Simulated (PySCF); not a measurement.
The 4-electron isoelectronic series, spin-free X2C

All values are computed (PySCF 2.14, energy differences of UHF-based or UKS calculations, no spin-orbit coupling). Each ion has its own even-tempered basis scaled to its charge (18s8p5d5f4g for the first); frozen: nothing. Ionisation energies in eV, correlation energies of the ion in mhartree.

```
  ion  configuration      UHF      LDA      PBE     PBE0   r2SCAN  MP2 (all electrons)  E_corr MP2  NIST (with spin-orbit, Breit and QED)
Fr⁸³⁺  [He] 2s2 (1S)  28308.9  28294.3  28321.1  28318.4  28305.9              28313.0      -247.6                        28260 ± 190 (t)
Ra⁸⁴⁺  [He] 2s2 (1S)  29100.2  29085.2  29112.7  29109.9  29097.2              29104.2      -247.5                        29050 ± 200 (t)
Ac⁸⁵⁺  [He] 2s2 (1S)  29908.2  29892.8  29921.0  29918.1  29905.2              29912.1      -247.4                        29850 ± 220 (t)
Th⁸⁶⁺  [He] 2s2 (1S)  30733.1  30717.3  30746.3  30743.3  30730.2              30737.0      -247.6                        30680 ± 240 (t)
Pa⁸⁷⁺  [He] 2s2 (1S)  31575.9  31559.7  31589.5  31586.4  31573.1              31579.8      -247.8                        31520 ± 250 (t)
 U⁸⁸⁺  [He] 2s2 (1S)  32436.2  32419.6  32450.2  32447.0  32433.5              32440.1      -248.1                        32400 ± 300 (t)
Np⁸⁹⁺  [He] 2s2 (1S)  33315.6  33298.5  33330.0  33326.7  33312.9              33319.4      -248.5                        33300 ± 300 (t)
Pu⁹⁰⁺  [He] 2s2 (1S)  34213.4  34195.9  34228.2  34224.8  34210.8              34217.1      -249.2                        34100 ± 300 (t)
Am⁹¹⁺  [He] 2s2 (1S)  35131.4  35113.4  35146.7  35143.2  35128.9              35135.1      -249.9                        35100 ± 300 (t)
Cm⁹²⁺  [He] 2s2 (1S)  36069.1  36050.6  36084.9  36081.3  36066.8              36072.8      -250.7                        36000 ± 400 (t)
```

Each ion has its own basis, so a series isn't perfectly smooth.

NIST values marked (s) are semi-empirical, (t) theoretical. Open shells are high-spin determinants of the terms that Hund's rules give.

MP2 underrates the 2s², 2p² near-degeneracy of four-electron ions.

At high Z the X2C-1e correlation energies are inflated by the missing two-electron picture change in the 1s pairs.
